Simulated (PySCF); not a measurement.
The bridging unit E of a benzo-fused heterole is swapped. All species are isolated molecules in the gas phase. Strings in code marks are SMILES.

Calculation: ωB97X-D3(BJ)/def2-TZVP // PBE0-D3(BJ)/def2-SVP in PySCF. Excitations are Tamm–Dancoff values on a coarser integration grid. The basis has no diffuse functions, so Rydberg states are missing or too high.

```
species                                     S1–T1 gap (TDA) (eV)  brightest of the four lowest singlets (TDA) (eV)  hole reorganisation energy (four-point) (eV)  T1 excitation (TDA) (eV)
------------------------------------------  --------------------  ------------------------------------------------  --------------------------------------------  ------------------------
E = [Se] (`c12cc[se]c2cccc1`)                               1.41                                              6.11                                         0.196                      3.52
E = [NH] (`c1ccc2[nH]ccc2c1`)                               1.57                                              6.88                                         0.383                      3.64
E = [GeH2] (`[CH]1=Cc2cccc[c]2[GeH2]1`)                     1.66                                              6.68                                         0.416                      3.24
E = [SnH2] (`C1c2cccc[c]2[SnH2][CH]=1`)                     1.62                                              4.88                                         0.451                      3.26
E = C(=C) (`C=C1C=Cc2ccccc21`)                              1.34                                              5.80                                         0.387                      2.75
E = [Si](F)(F) (`c12[Si](F)(F)C=Cc1cccc2`)                  1.51                                              6.66                                         0.460                      3.03
```
